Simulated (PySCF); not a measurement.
## Identify the compound

Molecular formula: C₇H₁₃FOSi. Simulated spectra:

¹H NMR (300 MHz, computed): δ 6.49 (m, 1H), 5.53 (m, 1H), 5.51 (m, 1H), 5.39 (m, 1H), 4.82 (m, 1H), 4.49 (m, 1H), 3.77 (s, 3H), 3.10 (m, 1H), 2.20 (m, 1H), 1.51 (m, 1H), 1.30 (m, 1H).

¹³C{¹H} NMR (computed): δ 152.2 (CH), 122.5 (CH), 119.6 (CH2), 58.3 (CH3), 48.5 (C), 29.9 (CH2), 4.4 (CH2).

Relativity neglected, no solvent model, a single conformation, equivalent nuclei averaged. Coordinates at the GFN2-xTB level; shielding tensors at PBE0/pcSseg-1 (GIAO); PySCF 2.14.

Shifts are taken against calculated references (same method and geometry level): ¹H (31.72 ppm), ¹³C (186.93 ppm) against TMS.

Choose the structure that fits.
A. C[C@@H]1C[C@]12COC[C@@H](F)[SiH2]2
B. C/C(=C(\[SiH3])C(=O)F)C(C)C
C. C=C(C)/C=C(\CCF)[SiH2]O
D. CC(C)[C@@H]1C[C@]1([SiH3])C(=O)F
E. C=C[C@@]1([C@@H](F)OC)CC[SiH2]1
F. O[SiH2]/C(=C\C1CC1)CCF

## Answers

E. 

1. Rings plus π bonds: 2 (1 ring in the answer).
2. 7 carbon signals for 7 carbons: no two carbons are equivalent.
3. Carbon types of the structure: 1 × C, 2 × CH, 3 × CH2, 1 × CH3, leaving 2 H on heteroatoms.
4. δC 152.2: alkene CH; an sp2 carbon of a C=C bond.
5. δC 122.5: sp3 CH bonded to F and O; 2 electronegative neighbours deshield it.
6. δC 119.6: terminal =CH2 carbon; as expected for a trigonal carbon in a double bond.
7. δC 4.4: sp3 CH2 bonded to Si; an electropositive neighbour leaves it electron-rich and shielded.
8. δH 5.39: hydrogen on an sp3 CH bonded to F and O; its carbon carries F and O, which withdraws density.

The others: O[SiH2]/C(=C\C1CC1)CCF would give 6 carbon signals, not 7; C=C(C)/C=C(\CCF)[SiH2]O would give 7 signals for carbon-bound and other non-exchanging H, not 11; CC(C)[C@@H]1C[C@]1([SiH3])C(=O)F would give 7 signals for carbon-bound and other non-exchanging H, not 11; C[C@@H]1C[C@]12COC[C@@H](F)[SiH2]2 has carbons computed at 83.8, 75.7, 75.4, 21.6, 15.9, 15.6, 10.8; C/C(=C(\[SiH3])C(=O)F)C(C)C would give 6 carbon signals, not 7.

Splittings by ¹⁹F in the carbon and heteronuclear signals aren't shown, as no couplings were computed. Shifts are as computed. Against solution values, carbons near 30 ppm lie about +3 ppm off and those near 130 ppm about +5 ppm. Of 1211 compounds with measured shifts, 218 miss one by over three times the rms of a fit or turn the order of signals round; such compounds aren't used in these exercises. No couplings were computed; multiplicities are counted from neighbouring protons, with m where these are inequivalent, close in shift, in a saturated or five-membered ring or joined by F or P, and br s for small geminal =CH2 splittings.

Run times: 6 timed runs behind this (PBE0/pcSseg-1 NMR shielding; inputs of 23 atoms) took 49 s to 3.5 min of wall time each (median 59 s), on one thread of various Arm Neoverse and Intel Xeon processors (where recorded). Some hosts were shared, so the times are rough.
